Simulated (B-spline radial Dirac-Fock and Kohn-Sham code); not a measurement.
The computed values come from a B-spline atomic structure program: Dirac-Fock densities.

**Question.** This computed X-ray form factor belongs to an atom or ion in its tabulated ground configuration. Which?

```csv
sin θ/λ (Å⁻¹),f₀
0.05,62.896
0.1,62.584
0.15,62.071
0.25,60.477
0.45,55.436
1.4,26.803
2,18.109
3,12.577
5,6.602
```

**Answer.** Pu³¹⁺, with 63 electrons in [Kr] 4d10 4f14 5s2 5p1. f₀ tends to the number of electrons as s goes to zero, which the first rows give only roughly, and the rate of fall reflects the nuclear charge, 94.

**Question.** This computed X-ray form factor belongs to an atom or ion in its tabulated ground configuration. Which?

```
sin θ/λ (Å⁻¹)      f₀
          0.1  27.887
         0.18  27.636
         0.26  27.247
         0.32  26.870
         0.47  25.640
         0.84  21.360
         1.82  10.255
         3.94   4.332
         4.78   3.419
```

**Answer.** La²⁹⁺, with 28 electrons in [Ar] 3d10. f₀ tends to the number of electrons as s goes to zero, which the first rows give only roughly, and the rate of fall reflects the nuclear charge, 57.

**Question.** This computed X-ray form factor belongs to an atom or ion in its tabulated ground configuration. Which?

```
sin θ/λ (Å⁻¹)      f₀
          0.1  22.978
         0.25  22.863
          0.3  22.804
          0.4  22.653
          0.5  22.461
            1  20.949
          1.2  20.130
          1.4  19.223
          1.8  17.240
```

**Answer.** Pu⁷¹⁺, with 23 electrons in [Ar] 3d5. f₀ tends to the number of electrons as s goes to zero, which the first rows give only roughly, and the rate of fall reflects the nuclear charge, 94.

**Question.** This computed X-ray form factor belongs to an atom or ion in its tabulated ground configuration. Which?

```
sin θ/λ (Å⁻¹)      f₀
         0.09  33.696
         0.15  33.169
         0.18  32.817
         0.25  31.794
         0.34  30.152
         0.63  23.966
         0.74  21.787
         1.64  10.581
         1.92   8.557
```

**Answer.** I¹⁹⁺, with 34 electrons in [Ar] 3d10 4s2 4p4. f₀ tends to the number of electrons as s goes to zero, which the first rows give only roughly, and the rate of fall reflects the nuclear charge, 53.

**Question.** This computed X-ray form factor belongs to an atom or ion in its tabulated ground configuration. Which?

```csv
sin θ/λ (Å⁻¹),f₀
0.05,18.981
0.25,18.541
0.45,17.573
0.7,15.824
0.8,15.024
2.5,6.031
3,5.218
4,3.850
6,1.943
```

**Answer.** Sb³²⁺, with 19 electrons in [Ar] 3d1. f₀ tends to the number of electrons as s goes to zero, which the first rows give only roughly, and the rate of fall reflects the nuclear charge, 51.
